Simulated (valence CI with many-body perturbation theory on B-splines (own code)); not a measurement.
## Forbidden lines of Og⁶⁷⁺

Method: configuration interaction combined with many-body perturbation theory (CI+MBPT): five valence electrons over a frozen Dirac-Fock core [Kr] 4d10, a basis of 7 s, 7 p, 7 d, 7 f, 4 g, 2 h functions for each j, with the one-electron correlation potential Σ1, the two-electron term Σ2, the three-electron term Σ3, Breit, model QED; selected CI, second order for the rest, scaled by the run's own slope (own B-spline code, finite nucleus).

No measured spectrum was set against this ion. As an estimate, large intervals hold to a few tenths of a per cent, small ones and those within an open d or f shell to about a per cent. Among the levels kept, up to 980 cm⁻¹ of a level comes from second order outside the variational space, and about a tenth of that is noise between levels of different J, which matters for small intervals. Only levels of the ground parity were solved; by the run's estimate the other parity begins above the list, which can be wrong where configurations are misplaced. The start configuration was taken from a lighter ion of the sequence.

Lines 1 to 50 of 120 in falling wavelength, among levels below 2269000 cm⁻¹, chosen from the decays that carry over 1 % of a level's rate. Wavelengths and rates use the calculated energies. Electric multipoles are in the length gauge, E1 and E2 with the static RPA response of the core. S is in atomic units (e²a₀⁴ for E2 and M2, e²a₀⁶ for E3), for M1 in squared Bohr magnetons. Weak lines are less certain than strong ones. Lines between different terms over intervals too small for the method are left out, as are lines whose strength nearly cancels.

Levels are named by their leading jj configuration (3d3/2^4 stands for four electrons in 3d with j = 3/2), which in mixed levels can hold well under half, so a name can repeat and another be missing. Letters in brackets count levels of one name in rising energy.

```csv
λ vac (nm),Upper,Lower,Type,A (s⁻¹),S (a.u.)
763.1,(4f5/2^4 4f7/2) J=11/2 [a],(4f5/2^4 4f7/2) J=9/2 [a],M1,2.48e+01,4.91e+00
410.8,(4f5/2^4 4f7/2) J=1/2,(4f5/2^4 4f7/2) J=3/2 [a],M1,5.20e+02,2.67e+00
357.0,(4f5/2^4 4f7/2) J=9/2 [b],(4f5/2^4 4f7/2) J=7/2 [b],M1,2.68e+02,4.52e+00
280.3,(4f5/2^4 4f7/2) J=11/2 [b],(4f5/2^4 4f7/2) J=9/2 [b],M1,3.37e+02,3.30e+00
278.0,(4f5/2^3 4f7/2^2) J=21/2,(4f5/2^3 4f7/2^2) J=17/2 [a],E2,1.56e-08,5.08e-08
252.5,(4f5/2^4 4f7/2) J=13/2,(4f5/2^4 4f7/2) J=15/2,M1,4.40e+02,3.67e+00
252.4,(4f5/2^3 4f7/2^2) J=19/2,(4f5/2^3 4f7/2^2) J=17/2 [a],M1,6.91e+02,8.24e+00
213.0,(4f5/2^3 4f7/2^2) J=17/2 [b],(4f5/2^3 4f7/2^2) J=17/2 [a],M1,2.52e+01,1.63e-01
156.0,(4f5/2^4 4f7/2) J=9/2 [b],(4f5/2^4 4f7/2) J=11/2 [a],M1,8.32e+02,1.17e+00
147.3,(4f5/2^4 4f7/2) J=9/2 [a],(4f5/2^4 4f7/2) J=7/2 [a],M1,4.43e+03,5.25e+00
129.5,(4f5/2^4 4f7/2) J=9/2 [b],(4f5/2^4 4f7/2) J=9/2 [a],M1,9.72e+02,7.83e-01
108.2,(4f5/2^4 4f7/2) J=11/2 [b],(4f5/2^4 4f7/2) J=13/2,M1,2.62e+03,1.47e+00
100.2,(4f5/2^4 4f7/2) J=11/2 [b],(4f5/2^4 4f7/2) J=11/2 [a],M1,1.18e+03,5.30e-01
98.17,(4f5/2^4 4f7/2) J=7/2 [b],(4f5/2^4 4f7/2) J=5/2 [a],M1,1.11e+04,3.11e+00
88.60,(4f5/2^4 4f7/2) J=11/2 [b],(4f5/2^4 4f7/2) J=9/2 [a],M1,2.86e+02,8.84e-02
85.41,(4f5/2^4 4f7/2) J=7/2 [b],(4f5/2^4 4f7/2) J=7/2 [a],M1,6.42e+03,1.19e+00
72.61,(4f5/2^4 4f7/2) J=3/2 [b],(4f5/2^4 4f7/2) J=1/2,M1,4.64e+02,2.64e-02
72.29,(4f5/2^4 4f7/2) J=5/2 [b],(4f5/2^4 4f7/2) J=3/2 [a],M1,5.43e+03,4.57e-01
68.92,(4f5/2^4 4f7/2) J=9/2 [b],(4f5/2^4 4f7/2) J=7/2 [a],M1,3.78e+03,4.59e-01
67.66,(4f5/2^4 4f7/2) J=5/2 [b],(4f5/2^4 4f7/2) J=5/2 [a],M1,5.75e+03,3.96e-01
66.58,(4f5/2^4 4f7/2) J=7/2 [c],(4f5/2^4 4f7/2) J=5/2 [b],M1,5.24e+03,4.59e-01
61.70,(4f5/2^4 4f7/2) J=3/2 [b],(4f5/2^4 4f7/2) J=3/2 [a],M1,1.12e+03,3.90e-02
61.34,(4f5/2^4 4f7/2) J=5/2 [b],(4f5/2^4 4f7/2) J=7/2 [a],M1,4.86e+03,2.49e-01
59.48,(4f5/2^4 4f7/2) J=7/2 [c],(4f5/2^4 4f7/2) J=9/2 [b],M1,2.60e+03,1.62e-01
58.29,(4f5/2^4 4f7/2) J=3/2 [b],(4f5/2^4 4f7/2) J=5/2 [a],M1,1.24e+03,3.65e-02
50.98,(4f5/2^4 4f7/2) J=7/2 [c],(4f5/2^4 4f7/2) J=7/2 [b],M1,1.16e+03,4.57e-02
40.76,(4f5/2^4 4f7/2) J=7/2 [c],(4f5/2^4 4f7/2) J=9/2 [a],M1,5.06e+03,1.02e-01
33.56,(4f5/2^4 4f7/2) J=7/2 [c],(4f5/2^4 4f7/2) J=5/2 [a],M1,2.11e+03,2.36e-02
32.07,(4f5/2^3 4f7/2^2) J=13/2 [a],(4f5/2^4 4f7/2) J=11/2 [b],M1,3.72e+04,6.38e-01
31.93,(4f5/2^4 4f7/2) J=7/2 [c],(4f5/2^4 4f7/2) J=7/2 [a],M1,1.65e+03,1.59e-02
30.46,(4f5/2^3 4f7/2^2) J=7/2 [a],(4f5/2^4 4f7/2) J=9/2 [b],M1,5.48e+04,4.60e-01
29.44,(4f5/2^3 4f7/2^2) J=11/2 [a],(4f5/2^4 4f7/2) J=9/2 [b],M1,9.62e+04,1.09e+00
29.18,(4f5/2^3 4f7/2^2) J=5/2 [b],(4f5/2^4 4f7/2) J=5/2 [b],M1,1.43e+05,7.91e-01
29.16,(4f5/2^3 4f7/2^2) J=9/2 [b],(4f5/2^4 4f7/2) J=11/2 [b],M1,7.86e+04,7.22e-01
28.78,(4f5/2^3 4f7/2^2) J=3/2 [b],(4f5/2^4 4f7/2) J=3/2 [b],M1,2.13e+05,7.54e-01
28.07,(4f5/2^3 4f7/2^2) J=7/2 [a],(4f5/2^4 4f7/2) J=7/2 [b],M1,2.72e+05,1.78e+00
26.94,(4f5/2^3 4f7/2^2) J=3/2 [b],(4f5/2^4 4f7/2) J=5/2 [b],M1,2.29e+05,6.64e-01
26.55,(4f5/2^3 4f7/2^2) J=7/2 [b],(4f5/2^4 4f7/2) J=9/2 [b],M1,3.53e+04,1.96e-01
26.41,(4f5/2^3 4f7/2^2) J=9/2 [b],(4f5/2^4 4f7/2) J=9/2 [b],M1,5.35e+05,3.66e+00
26.21,(4f5/2^3 4f7/2^2) J=9/2 [a],(4f5/2^4 4f7/2) J=9/2 [a],M1,3.00e+05,2.00e+00
26.11,(4f5/2^3 4f7/2^2) J=9/2 [d],(4f5/2^4 4f7/2) J=11/2 [b],M1,1.42e+05,9.40e-01
25.98,(4f5/2^3 4f7/2^2) J=11/2 [c],(4f5/2^4 4f7/2) J=11/2 [b],M1,1.08e+06,8.40e+00
25.95,(4f5/2^3 4f7/2^2) J=15/2 [a],(4f5/2^4 4f7/2) J=13/2,M1,2.48e+05,2.57e+00
25.73,(4f5/2^3 4f7/2^2) J=5/2 [b],(4f5/2^4 4f7/2) J=7/2 [b],M1,2.75e+05,1.04e+00
25.34,(4f5/2^3 4f7/2^2) J=9/2 [c],(4f5/2^4 4f7/2) J=9/2 [b],M1,5.20e+04,3.14e-01
25.23,(4f5/2^3 4f7/2^2) J=11/2 [a],(4f5/2^4 4f7/2) J=13/2,M1,3.68e+04,2.63e-01
25.21,(4f5/2^3 4f7/2^2) J=11/2 [b],(4f5/2^4 4f7/2) J=9/2 [b],M1,2.85e+04,2.03e-01
24.77,(4f5/2^3 4f7/2^2) J=11/2 [a],(4f5/2^4 4f7/2) J=11/2 [a],M1,8.10e+05,5.47e+00
24.74,(4f5/2^3 4f7/2^2) J=13/2 [a],(4f5/2^4 4f7/2) J=13/2,M1,1.26e+06,9.89e+00
24.71,(4f5/2^3 4f7/2^2) J=7/2 [b],(4f5/2^4 4f7/2) J=7/2 [b],M1,2.57e+05,1.15e+00
```

The run behind this needed 4.1 min of wall time on one thread of Intel Xeon at 2.3 GHz. The host was shared with other jobs, which can slow a run.
